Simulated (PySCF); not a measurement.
C2H9BN2, SMILES B(N(C)C)N. Atoms are numbered in the order given.

```xyz
14

B      0.0735     0.2078    -1.0751
H      0.5327    -0.4530    -1.9823
N     -0.4763     1.4730    -1.3897
H     -0.4867     1.8140    -2.3404
H     -0.8867     2.1192    -0.7285
N      0.1234    -0.3415     0.2350
C      0.7001    -1.6378     0.5028
C     -0.3791     0.3144     1.4173
H      1.5521    -1.5691     1.2088
H     -0.0391    -2.3292     0.9550
H      1.0641    -2.0878    -0.4306
H     -1.1653    -0.2875     1.9149
H      0.4222     0.4816     2.1643
H     -0.8161     1.2935     1.1764
```
Charge 0, spin multiplicity 1.

Geometry: r2SCAN-D4/def2-SVP. The structure was generated by enumeration, and PubChem lists no compound with its InChIKey, so it may never have been made. Other conformers were not sampled.

Level of theory: PySCF with PBE/def2-TZVP.

ESP charges are fitted to the potential on shells at 1.4 to 2.0 van der Waals radii. Atomic charges (e):

```csv
atom,ESP fit,meta-Löwdin
B1,0.14,?
H2,-0.06,-0.01
N3,-0.95,-0.47
H4,0.41,0.24
H5,0.38,0.22
N6,0.24,?
C7,-0.57,-0.24
C8,-0.41,-0.24
H9,0.15,?
H10,0.15,?
H11,0.16,?
H12,0.12,?
H13,0.12,?
H14,0.14,?
```

Problem. Some entries are withheld; supply them. (The exact figures need the calculation; the answer reports its results.)

Solution. 
- B1, meta-Löwdin: 0.00
- N6, meta-Löwdin: -0.15
- H9, meta-Löwdin: 0.10
- H10, meta-Löwdin: 0.10
- H11, meta-Löwdin: 0.13
- H12, meta-Löwdin: 0.11
- H13, meta-Löwdin: 0.11
- H14, meta-Löwdin: 0.11

Problem. Give the Mayer and Wiberg (Löwdin basis) orders of the bonds. (Estimate from the structure and the level; the computed values follow.)

Solution. 
```tsv
bond	Mayer	Wiberg
B1–H2	0.99	0.86
B1–N3	1.29	1.83
N3–H4	0.92	0.90
N3–H5	0.92	0.91
B1–N6	1.31	1.57
N6–C7	0.97	1.27
N6–C8	0.96	1.27
C7–H9	0.96	0.91
C7–H10	0.96	0.91
C7–H11	0.97	0.90
C8–H12	0.96	0.91
C8–H13	0.96	0.91
C8–H14	0.97	0.90
```
